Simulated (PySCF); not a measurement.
In(H)(Me)2(OH2) (C2H9InO), SMILES O.[CH3][InH][CH3] (of its parts, which are bonded in the computed structure), neutral, multiplicity 1.

Geometry: PBE-D3(BJ)/def2-SVP. The structure was generated by enumeration; whether it is a known compound was not checked. The def2 effective core potentials stand for the cores of In; spin–orbit coupling is left out.

Calculation: PBE-D3(BJ)/def2-SVP (PySCF).

Frequencies are harmonic and unscaled.

```tsv
mode	ν (cm⁻¹)	IR (km/mol)	moving atoms (share of kinetic energy)
1	29	0.1	H 98 %
2	48	0.2	H 97 %
3	79	5.6	C 32 %, H 31 %, O 29 %, In 8 %
4	91	3.2	C 36 %, H 28 %, O 23 %, In 13 %
5	107	1.6	C 53 %, H 35 %, In 11 %
6	122	53.6	H 87 %
7	224	19.0	O 80 %, In 14 %
8	327	146.6	H 98 %
9	387	173.3	H 86 %, O 9 %
10	445	140.1	H 85 %
11	457	9.1	C 71 %, H 24 %
12	486	11.8	C 59 %, H 29 %, In 12 %
13	535	10.1	H 92 %
14	621	14.1	H 84 %, C 14 %
15	675	80.0	H 85 %, C 15 %
16	683	74.9	H 81 %, C 17 %
17	707	76.7	H 81 %, C 18 %
18	1128	1.1	H 81 %, C 19 %
19	1132	0.4	H 83 %, C 17 %
20	1381	1.2	H 95 %
21	1384	0.1	H 95 %
22	1387	1.9	H 95 %
23	1390	0.4	H 95 %
24	1578	51.1	H 93 %
25	1635	311.8	H 99 %
26	2967	16.2	H 97 %
27	2978	11.9	H 97 %
28	3069	9.2	H 91 %, C 9 %
29	3073	13.7	H 91 %, C 9 %
30	3081	9.1	H 91 %, C 9 %
31	3092	8.7	H 90 %, C 10 %
32	3671	35.8	H 96 %
33	3768	74.7	H 93 %
```
